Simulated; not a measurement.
IPb, doublet, at a GFN2-xTB geometry (such geometries of metal compounds can be far from the true shape) (the spin is typed, not shown lowest) (core potentials on I, Pb).

The input:
Input:
```yaml
crystal:
  periodic: [false, false, false]
  atoms:
    - {symbol: Pb, position_ang: [-0.00000000, -0.00000000, -1.09402383]}
    - {symbol: I, position_ang: [0.00000000, 0.00000000, 1.69264065]}
basis:
  gaussian:
    orbitals: def2-SV_P_.json
hamiltonian:
  xc: blyp
magnetization: {spin_polarized: true, initial_magnetization: 1}
```
The basis file holds def2-SV(P) in the JSON format of the Basis Set Exchange.

### Question
What does this run give for the number of basis functions, <S^2>?

### Answer

| Item | Result |
|---|---|
| number of basis functions | 52 |
| <S^2> | 0.751 |
